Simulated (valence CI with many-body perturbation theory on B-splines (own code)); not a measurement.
## E1 line list for Ds XXIX

Level of theory: relativistic CI+MBPT: four valence electrons over a frozen Dirac-Fock core [Xe] 4f14 5d10, radial functions for each j: 8 s, 8 p, 9 d, 9 f, 6 g, 3 h, 2 i, with the one-electron correlation potential Σ1 (screened to all orders), the two-electron term Σ2, the three-electron term Σ3, Breit, model QED; selected single and double excitations, second order for the rest, scaled by the run's own slope (own B-spline code, finite nucleus).

No measured spectrum was set against this ion. As an estimate, large intervals hold to a few tenths of a per cent, small ones and those within an open d or f shell to about a per cent. Core correlation moves these levels by up to 20000 cm⁻¹, and in measured spectra 5 to 20 % of such shifts remained as error; rates that hang on mixing are uncertain with them. The start configuration was taken from a lighter ion of the sequence.

Lines 151 to 200 of 202 in falling wavelength, among levels below 133660 cm⁻¹, chosen from the strongest by gf and those to the six lowest levels. Wavelengths and rates use the calculated energies. Electric multipoles are in the length gauge, E1 and E2 with the static RPA response of the core. Weak lines are less certain than strong ones. Lines between different terms over intervals too small for the method are left out, as are lines whose strength nearly cancels. Where a level lies close to another of its J and parity, the split of strength between their lines is uncertain. The highest levels of a list are the least certain.

Levels are named by their leading jj configuration (3d3/2^4 stands for four electrons in 3d with j = 3/2), which in mixed levels can hold well under half, so a name can repeat and another be missing. Letters in brackets count levels of one name in rising energy.

```
λ vac (Å)                       Upper                    Lower   A (s⁻¹)  S (a.u.) with core polarisation  S without
     1511  (5f5/2^2 5f7/2 6s) J=1 [c]  (5f5/2^3 5f7/2) J=1 [a]  3.99e+04                         2.04e-04   2.98e-04
     1508       (5f5/2^2 5f7/2^2) J=3     (5f5/2^3 6s) J=2 [b]  4.09e+03                         4.84e-05   7.19e-05
     1499  (5f5/2^2 5f7/2 6s) J=2 [d]  (5f5/2^3 5f7/2) J=1 [a]  2.74e+03                         2.28e-05   3.29e-05
     1474  (5f5/2^2 5f7/2 6s) J=1 [c]            (5f5/2^4) J=0  2.69e+04                         1.28e-04   1.88e-04
     1446     (5f5/2^3 5f7/2) J=5 [b]         (5f5/2^3 6s) J=4  2.76e+03                         4.53e-05   6.73e-05
     1442     (5f5/2^3 5f7/2) J=2 [c]     (5f5/2^3 6s) J=2 [a]  1.55e+04                         1.14e-04   1.67e-04
     1431     (5f5/2^3 5f7/2) J=3 [c]     (5f5/2^3 6s) J=2 [a]  5.23e+03                         5.30e-05   7.76e-05
     1419  (5f5/2^2 5f7/2 6s) J=2 [a]            (5f5/2^4) J=2  2.06e+01                         1.46e-07   1.95e-07
     1401  (5f5/2^2 5f7/2 6s) J=3 [a]            (5f5/2^4) J=2  1.28e+03                         1.22e-05   1.77e-05
     1373   (5f5/2^2 5f7/2^2) J=2 [b]     (5f5/2^3 6s) J=2 [b]  2.48e+03                         1.59e-05   2.35e-05
     1368  (5f5/2^2 5f7/2 6s) J=6 [c]  (5f5/2^3 5f7/2) J=5 [a]  5.75e+03                         9.44e-05   1.42e-04
     1361  (5f5/2^2 5f7/2 6s) J=5 [c]  (5f5/2^3 5f7/2) J=5 [a]  2.52e+03                         3.45e-05   5.23e-05
     1345     (5f5/2^3 5f7/2) J=2 [c]         (5f5/2^3 6s) J=1  4.81e+02                         2.89e-06   4.72e-06
     1328  (5f5/2^2 5f7/2 6s) J=5 [a]            (5f5/2^4) J=4  7.54e+02                         9.60e-06   1.42e-05
     1303       (5f5/2^2 5f7/2^2) J=3     (5f5/2^3 6s) J=2 [a]  2.30e+03                         1.76e-05   2.60e-05
     1283       (5f5/2^2 5f7/2^2) J=6         (5f5/2^3 6s) J=5  1.36e+02                         1.84e-06   2.76e-06
     1259     (5f5/2^3 5f7/2) J=4 [b]         (5f5/2^3 6s) J=4  4.66e+00                         4.13e-08   4.61e-08
     1241       (5f5/2^2 5f7/2^2) J=1     (5f5/2^3 6s) J=2 [a]  2.82e+04                         7.99e-05   1.19e-04
     1237     (5f5/2^3 5f7/2) J=4 [c]         (5f5/2^3 6s) J=5  2.47e+03                         2.08e-05   3.25e-05
     1237   (5f5/2^2 5f7/2^2) J=2 [a]         (5f5/2^3 6s) J=1  4.08e+03                         1.91e-05   2.87e-05
     1226  (5f5/2^2 5f7/2 6s) J=1 [a]            (5f5/2^4) J=2  1.51e+04                         4.11e-05   6.15e-05
     1208  (5f5/2^2 5f7/2 6s) J=5 [d]  (5f5/2^3 5f7/2) J=5 [a]  2.95e+02                         2.82e-06   4.33e-06
     1197  (5f5/2^2 5f7/2 6s) J=2 [b]            (5f5/2^4) J=2  3.35e+04                         1.42e-04   2.13e-04
     1169       (5f5/2^2 5f7/2^2) J=1         (5f5/2^3 6s) J=1  7.82e+02                         1.85e-06   2.65e-06
     1168  (5f5/2^2 5f7/2 6s) J=3 [b]            (5f5/2^4) J=2  1.41e+04                         7.77e-05   1.16e-04
     1154     (5f5/2^3 5f7/2) J=6 [b]         (5f5/2^3 6s) J=5  5.37e+03                         5.29e-05   7.55e-05
     1152  (5f5/2^2 5f7/2 6s) J=4 [a]            (5f5/2^4) J=4  6.75e+03                         4.59e-05   6.86e-05
     1134   (5f5/2^2 5f7/2^2) J=2 [b]         (5f5/2^3 6s) J=1  5.89e+02                         2.12e-06   3.42e-06
     1124     (5f5/2^3 5f7/2) J=5 [c]         (5f5/2^3 6s) J=5  1.00e+04                         7.73e-05   1.14e-04
     1099  (5f5/2^2 5f7/2 6s) J=3 [a]            (5f5/2^4) J=4  1.96e+04                         9.01e-05   1.33e-04
     1084  (5f5/2^2 5f7/2 6s) J=3 [c]            (5f5/2^4) J=2  6.57e+03                         2.89e-05   4.33e-05
     1082  (5f5/2^2 5f7/2 6s) J=5 [b]            (5f5/2^4) J=4  6.97e+03                         4.80e-05   7.02e-05
     1078     (5f5/2^3 5f7/2) J=4 [c]         (5f5/2^3 6s) J=4  1.84e+03                         1.02e-05   1.57e-05
     1062       (5f5/2^2 5f7/2^2) J=4         (5f5/2^3 6s) J=5  3.77e+02                         2.01e-06   2.93e-06
     1044  (5f5/2^2 5f7/2 6s) J=2 [c]            (5f5/2^4) J=2  3.86e+02                         1.08e-06   1.36e-06
     1034       (5f5/2^2 5f7/2^2) J=5         (5f5/2^3 6s) J=5  1.58e+03                         9.52e-06   1.38e-05
     1022  (5f5/2^2 5f7/2 6s) J=1 [b]            (5f5/2^4) J=2  5.06e+04                         8.00e-05   1.17e-04
    991.6     (5f5/2^3 5f7/2) J=5 [c]         (5f5/2^3 6s) J=4  7.09e+02                         3.75e-06   5.83e-06
    973.9  (5f5/2^2 5f7/2 6s) J=4 [b]            (5f5/2^4) J=4  7.86e+04                         3.23e-04   4.77e-04
    971.3  (5f5/2^2 5f7/2 6s) J=3 [d]            (5f5/2^4) J=2  2.00e+04                         6.33e-05   9.30e-05
    970.1     (5f5/2^3 5f7/2) J=3 [c]         (5f5/2^3 6s) J=4  3.59e+01                         1.13e-07   1.27e-07
    950.0  (5f5/2^2 5f7/2 6s) J=3 [b]            (5f5/2^4) J=4  5.48e+04                         1.62e-04   2.36e-04
    943.1       (5f5/2^2 5f7/2^2) J=4         (5f5/2^3 6s) J=4  7.64e+03                         2.85e-05   4.25e-05
    938.8  (5f5/2^2 5f7/2 6s) J=4 [c]            (5f5/2^4) J=4  2.34e+04                         8.60e-05   1.27e-04
    925.7  (5f5/2^2 5f7/2 6s) J=1 [c]            (5f5/2^4) J=2  3.17e+05                         3.73e-04   5.54e-04
    921.0  (5f5/2^2 5f7/2 6s) J=2 [d]            (5f5/2^4) J=2  1.17e+05                         2.25e-04   3.28e-04
    920.9       (5f5/2^2 5f7/2^2) J=5         (5f5/2^3 6s) J=4  3.09e+03                         1.31e-05   1.95e-05
    909.7       (5f5/2^2 5f7/2^2) J=3         (5f5/2^3 6s) J=4  1.67e+02                         4.35e-07   7.21e-07
    893.8  (5f5/2^2 5f7/2 6s) J=3 [c]            (5f5/2^4) J=4  5.07e+04                         1.25e-04   1.84e-04
    837.7  (5f5/2^2 5f7/2 6s) J=5 [c]            (5f5/2^4) J=4  1.92e+04                         6.12e-05   9.33e-05
```

Cost: the run behind this needed 8.1 min of wall time on one thread of Intel Xeon at 2.3 GHz. The host was shared with other jobs, which can slow a run.
